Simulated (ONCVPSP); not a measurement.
## iodine (I): ONCV pseudisation with PBEsol, fully relativistic reference atom.

I, optimised norm-conserving Vanderbilt (ONCV), made with ONCVPSP 4.0.1 (PBEsol, fully relativistic). Core [Kr], reference 4d10 5s2 5p5. Waves: 5s: rc 1.50 bohr, ncon 3, nbas 8, qcut 4.2 1/bohr, 2 projectors, debl 2.4 Ha; 5p: rc 2.20 bohr, ncon 4, nbas 7, qcut 3.7 1/bohr, 3 projectors, debl 1.6 Ha; 4d: rc 1.30 bohr, ncon 4, nbas 9, qcut 10.1 1/bohr, local. Local part: the d channel. Core correction: Teter function, fcfact 5.75, rcfact 1.65.

Open shells are filled in proportion to 2j + 1.

Task: Is a potential produced?

Result: No. ONCVPSP 4.0.1 stopped with "ERROR pspot: first pseudo wave function has node, program will stop": the optimised pseudo-wave of the first projector has a node, so the radial equation cannot be inverted for a potential. It happened in the s channel.

The ONCVPSP run behind this lasted 0.29 s of wall time on one thread (processor not recorded).
